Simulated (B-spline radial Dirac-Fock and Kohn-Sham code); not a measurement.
**Photoelectron lines of Kr⁵⁺ at 904 eV**

System: the Kr⁵⁺ ion in the configuration [Ar] 3d10 4s2 4p1.

Calculated with a B-spline atomic structure program, using Dirac-Hartree-Slater photoionisation with all multipoles and Dirac-Fock thresholds. The asymmetry parameter β is from the dipole term alone. Kinetic energies are from the vacuum level. Open shells are spread statistically over j, without multiplet splitting.

The last column is dσ/dΩ = σ/(4π) · [1 − (β/2) P₂(cos θ)] at θ = 90° from the beam of unpolarised light.

```csv
subshell,electrons,binding (eV),kinetic (eV),σ (kb),β,dσ/dΩ (kb/sr)
3s,2,373.7,530.3,53.8,2.00,6.42
3p1/2,2,302.4,601.6,69.6,1.60,7.76
3p3/2,4,294.4,609.6,?,?,?
3d3/2,4,171.1,732.9,91.9,1.22,9.55
3d5/2,6,169.8,734.2,134,1.21,13.9
4s,2,92.56,811.4,9.12,2.00,1.09
4p1/2,0.33,77.51,826.5,1.60,1.66,0.180
4p3/2,0.67,76.49,827.5,3.17,1.68,0.358
```

Task: What are σ and β for 3p3/2?

Result: σ = 138 kb, the largest of all subshells and 28 % of the total, and β = 1.62, which gives dσ/dΩ = 15.4 kb/sr.

Run: 7.4 s of CPU time on 1 thread of Neoverse-N1 (shared host), peak memory 0.33 GiB.
